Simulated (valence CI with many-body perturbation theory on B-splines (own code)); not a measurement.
# Ac75+: key properties

Method: valence CI with perturbative core correlation (CI+MBPT): four valence electrons over a frozen Dirac-Fock core [Ne], a basis of 9 s, 9 p, 8 d, 6 f, 3 g, 1 h functions for each j, with the one-electron correlation potential Σ1, the two-electron term Σ2, the three-electron term Σ3, Breit, model QED; selected CI, second order for the rest, scaled by the run's own slope (own B-spline code, finite nucleus).

The last digits are not significant, and no measured levels were compared; by estimate large intervals hold to a few tenths of a per cent, small ones and those within an open d or f shell to about a per cent.

Levels are named by their leading jj configuration (3d3/2^4 stands for four electrons in 3d with j = 3/2), which in mixed levels can hold well under half, so a name can repeat and another be missing.

Rates and lifetimes use the calculated energies. Strong lines usually hold to 10 to 20 %, long lifetimes can be off by a factor of two.

Task: What is the ground level?

Result: (3s^2 3p1/2^2) J=0, composition 68 % 3s2 3p2 3P + 32 % 3s2 3p2 1S.

Task: What is the ionisation energy?

Result: 10485 eV; NIST lists 10480 ± 100 eV (theoretical).

Task: How well does LS coupling describe the low levels?

Result: Among the lowest 20 levels the leading LS term, summed over configurations, holds 58 % on average. For single configurations the figures are 54 % in LS and 93 % in jj coupling. Terms mix most in the J = 2 level at 118.57 Ry, where the leading one holds 26 %.

Task: What are the static dipole polarisabilities of the lowest levels?

Result: (3s^2 3p1/2^2) J=0 0.000750 bohr³, of which the core gives 1.87e-05.

Task: Name the longest-lived excited levels whose lifetime is computed, and their main decay.

Result: (3s^2 3p1/2 3p3/2) J=2 at 64.75 Ry lives 6.11 ns, mostly by E2 to (3s^2 3p1/2^2) J=0.

Cost: the run behind this took 32 s (wall time) on one thread of Arm Neoverse V1. The host was shared with other jobs, which can slow a run.
